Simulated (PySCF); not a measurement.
BLYP on Rn (radon, neutral)

Configuration: [Xe] 4f14 5d10 6s2 6p5 6d1, one real determinant (an excited configuration). Calculation: PySCF 2.14, in aug-cc-pV5Z-PP with ECP60MDF (8s8p6d4f3g2h, 139 functions); a scalar-relativistic core potential.

```
Total energy                                                  : -288.3150 hartree
One-electron energy                                           : -496.4706 hartree
Hartree (Coulomb) energy                                      : 228.6528 hartree
Exchange-correlation energy                                   : -20.4973 hartree
⟨S²⟩                                                          : 2.0011
⟨L²⟩                                                          : 7.967
Sum of ⟨r⟩                                                    : 38.29 bohr
Sum of ⟨r²⟩                                                   : 86.04 bohr²
Traceless quadrupole moment −½Σ⟨3z² − r²⟩ along its main axis : -2.60 e·bohr²
Time after the integrals                                      : 5 s of wall time on 1 thread of Neoverse-V1 (shared host)
```

```tsv
shell	electrons	mean orbital energy (eV)	spread (eV)	rms radius, mean of both spins (bohr)
5s α	1	-202.27	0	0.824
5s β	1	-202.15	0	0.824
5p α	3	-132.10	0.558	0.930
5p β	3	-131.99	0.387	0.930
5d α	5	-49.413	0.635	1.15
5d β	5	-49.263	0.376	1.15
6s α	1	-24.850	0	1.95
6s β	1	-24.250	0	1.95
6p α	3	-10.399	0.902	2.55
6p β	2	-9.759	0	2.55
6d α	1	-0.066	0	5.11
```

⟨L²⟩ = 7.97 against 12 for a pure F term, so this real determinant mixes terms. Energies and moments cover only the electrons outside the core potential. Spin-orbit coupling, absent here, splits the open shell strongly. The outer electron is Rydberg-like, and this basis confines it to a smaller radius and binds it less than a complete one would.
